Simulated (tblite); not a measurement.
C₃H₉GeOSi (doublet state).
Bonds: C1–C2 (double), C2–C3, C2–Ge4, Ge4–O5, O5–Si6. Hydrogens: H7, H8 on C1; H9, H10, H11 on C3; H12 on Ge4; H13, H14, H15 on Si6.
Bond orders are those of one Lewis drawing.

Computed with GFN2-xTB (tblite), gas phase: L-BFGS steps from a force-field or distance-geometry start until the largest atomic force falls under 0.01 eV/Å.

Step 1: E = -509.3277 eV
```
atom  x, y, z in Å  |  force x, y, z in eV/Å
C1     -2.0396   -1.3493   -0.1997   -0.381  -0.479   0.131
C2     -1.2577   -0.3364   -0.4993   -0.193   0.481   0.529
C3     -1.6882    1.0751   -0.4215   -0.175   0.238  -0.258
Ge4     0.5441   -0.7816   -1.1199    0.083  -0.725  -1.469
O5      1.6145    0.6739   -1.1739    0.949  -0.146   1.355
Si6     2.7373    0.5259    0.0520   -0.230   0.124  -0.295
H7     -3.0626   -1.2290    0.1349    0.123  -0.045   0.067
H8     -1.6567   -2.3502   -0.2864   -0.137  -0.228  -0.027
H9     -2.5080    1.1631    0.3094    0.333   0.260  -0.356
H10    -2.0307    1.3355   -1.4296   -0.134   0.296   0.247
H11    -0.8394    1.7258   -0.1810   -0.307  -0.084   0.096
H12     1.0964   -1.7066    0.0327   -0.032  -0.140   0.185
H13     3.1208   -0.8996    0.1044    0.272   0.224   0.065
H14     3.9374    1.3302   -0.1512   -0.263   0.118  -0.247
H15     2.0280    0.8310    1.3013    0.092   0.105  -0.023
```

Step 2: E = -509.4538 eV
```
atom  x, y, z in Å  |  force x, y, z in eV/Å
C1     -2.0495   -1.3657   -0.1966    0.457   0.739  -0.131
C2     -1.2699   -0.3221   -0.4756   -0.253  -0.742   0.080
C3     -1.6991    1.0870   -0.4364    0.416  -0.115   0.508
Ge4     0.5487   -0.8101   -1.1770   -0.104  -0.315  -0.699
O5      1.6539    0.6686   -1.1190   -0.837  -0.116  -0.611
Si6     2.7253    0.5307    0.0368    1.210  -0.095   1.429
H7     -3.0585   -1.2302    0.1375   -0.244  -0.106   0.216
H8     -1.6625   -2.3578   -0.2873   -0.041  -0.354  -0.035
H9     -2.4937    1.1722    0.2950   -0.185   0.348   0.021
H10    -2.0341    1.3456   -1.4155   -0.374   0.443  -0.614
H11    -0.8504    1.7230   -0.1769   -0.156   0.054   0.044
H12     1.0953   -1.7118    0.0404   -0.057  -0.122  -0.068
H13     3.1311   -0.8913    0.1068    0.260   0.174   0.104
H14     3.9281    1.3349   -0.1605   -0.230   0.120  -0.234
H15     2.0311    0.8351    1.3008    0.138   0.087  -0.010
```

**Question.** Estimate the geometry and energy of step 3. (The exact step hangs on the optimiser's Hessian estimate; all steps are aligned on step 2, rigid shifts and turns removed.)

**Answer.** E = -509.5140 eV, largest force 0.856 eV/Å
```
atom  x, y, z in Å  |  force x, y, z in eV/Å
C1     -2.0447   -1.3586   -0.1981   -0.218  -0.266   0.131
C2     -1.2744   -0.3297   -0.4723    0.275   0.175  -0.185
C3     -1.6958    1.0870   -0.4324    0.167  -0.188   0.099
Ge4     0.5480   -0.8163   -1.1902   -0.043  -0.208  -0.579
O5      1.6482    0.6668   -1.1208   -0.313  -0.242  -0.029
Si6     2.7377    0.5301    0.0514    0.485  -0.091   0.700
H7     -3.0610   -1.2315    0.1402   -0.054  -0.110   0.160
H8     -1.6635   -2.3624   -0.2877   -0.119  -0.102  -0.023
H9     -2.4943    1.1769    0.2939   -0.174   0.326   0.042
H10    -2.0385    1.3514   -1.4208   -0.215   0.308  -0.249
H11    -0.8531    1.7234   -0.1760   -0.028   0.098   0.074
H12     1.0945   -1.7136    0.0404   -0.063  -0.123  -0.103
H13     3.1349   -0.8886    0.1081    0.285   0.107   0.118
H14     3.9247    1.3367   -0.1640   -0.093   0.207  -0.238
H15     2.0329    0.8364    1.3007    0.105   0.109   0.083
```

The energy changes by -0.0602 eV. The first-order estimate −F·Δx gives -0.0881 eV and the mean of the old and new forces, exact on a quadratic surface, -0.0605 eV. The step makes an angle of 19° with the force vector and moves no atom by more than 0.019 Å.

The cost below is that of the whole relaxation. Hardware: an Arm Neoverse N1 with one thread, shared host with 64 logical CPUs at a one-minute load of 12. Cost: 1.4 s of wall time.
